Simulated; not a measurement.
One composition, many first guesses: Mg(OH)2. Multiplicity 1 throughout.

The numbers are results of PBE/def2-TZVP, restricted, not measurements.

```
      start                                                                  first stationary point     final structure  point group  ΔE (kcal/mol)
-  --------  --------------------------------------------------------------------------------------  ------------------  -----------  -------------
A  bent 120  first-order saddle (C2h; linear; against the end: another conformation or arrangement)  same bonds, linear           C2            0.0
B   bent 90  first-order saddle (C2h; linear; against the end: another conformation or arrangement)  same bonds, linear           C2            0.0
C    linear  first-order saddle (C2h; linear; against the end: another conformation or arrangement)  same bonds, linear           C2            0.0
D  bent 150  first-order saddle (C2h; linear; against the end: another conformation or arrangement)  same bonds, linear           C2            0.0
```

A symmetric start tends to keep its symmetry and may stop on a saddle point; such points were followed down their imaginary modes. ΔE is the electronic energy of the final structure above the lowest one found. Bonds are judged by distance (1.2 times the sum of covalent radii, 1.32 for bridging hydrogen, 1.5 where pieces are held stiffly; atoms across a flat four-ring of two O, N, S or halogen bridges, and doubly bridged s-block atoms, are not joined). These are local relaxations, not a global search.
